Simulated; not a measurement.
Sg12+, 94 electrons, occupied as [Rn] 5f8. Calculated with a radial shooting solver on a logarithmic mesh with Libxc functionals: Dirac Kohn-Sham, BLYP, spin-unpolarised, spherical densities, finite nucleus; open shells fill j = l - 1/2 first; Fermi nuclear charge, rms radius 5.97 fm (estimated from 0.836 A^(1/3) + 0.57 fm).

Unscreened Slater integrals over Kohn-Sham orbitals (eV). Large and small components are both included.

| integral | value |
|---|---|
| F0(6p3/2,6p3/2) | 20.265 |
| F2(6p3/2,6p3/2) | 11.199 |
| F0(6p3/2,5f7/2) | 23.476 |
| F2(6p3/2,5f7/2) | 9.7652 |
| G2(6p3/2,5f7/2) | 4.3518 |
| G4(6p3/2,5f7/2) | 3.6151 |
| F0(6p3/2,5f5/2) | 23.568 |
| F2(6p3/2,5f5/2) | 9.6553 |
| G2(6p3/2,5f5/2) | 4.1469 |
| G4(6p3/2,5f5/2) | 3.4743 |
| F0(6p3/2,6p1/2) | 21.509 |
| G2(6p3/2,6p1/2) | 10.572 |
| F0(5f7/2,5f7/2) | 31.716 |
| F2(5f7/2,5f7/2) | 16.356 |
| F4(5f7/2,5f7/2) | 10.979 |
| F6(5f7/2,5f7/2) | 8.1884 |
| F0(5f7/2,5f5/2) | 31.992 |
| F2(5f7/2,5f5/2) | 16.483 |
| F4(5f7/2,5f5/2) | 11.062 |
| G2(5f7/2,5f5/2) | 16.440 |
| G4(5f7/2,5f5/2) | 11.038 |
| G6(5f7/2,5f5/2) | 8.2326 |
| F0(5f7/2,6p1/2) | 25.995 |
| G4(5f7/2,6p1/2) | 5.5660 |
| F0(5f5/2,5f5/2) | 32.277 |
| F2(5f5/2,5f5/2) | 16.625 |
| F4(5f5/2,5f5/2) | 11.159 |
| F0(5f5/2,6p1/2) | 26.121 |
| G2(5f5/2,6p1/2) | 6.8972 |
| F0(6p1/2,6p1/2) | 23.200 |

Run time: the calculation behind this took 0.17 s of wall time on one thread (processor not recorded).
